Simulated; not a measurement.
Trial structure: [AlF4]− (intended: SMILES [F][Al-]([F])([F])[F]), all coordinates scaled by 0.88.

```xyz
5

Al     0.0010     0.0006    -0.0004
F      1.3962    -0.2633    -0.4167
F     -0.0119     0.6910     1.3107
F     -0.6597     0.8566    -1.0139
F     -0.7256    -1.2849     0.1203
```
Charge -1, spin multiplicity 1.

Problem. Describe the outcome of relaxing it with PBE0/def2-TZVPD, restricted.

Solution. After 5 energy evaluations the energy has fallen by 77.7 kcal/mol and the intended bonds are there. The end point (Td): minimum.

Final geometry:
```xyz
5

Al     0.0000     0.0000     0.0000
F      1.5945    -0.2982    -0.4711
F     -0.0086     0.7892     1.4934
F     -0.7552     0.9737    -1.1554
F     -0.8307    -1.4647     0.1331
```

Bonds are judged by distance (1.2 times the sum of covalent radii, 1.32 for bridging hydrogen, 1.5 where pieces are held stiffly; atoms across a flat four-ring of two O, N, S or halogen bridges, and doubly bridged s-block atoms, are not joined).
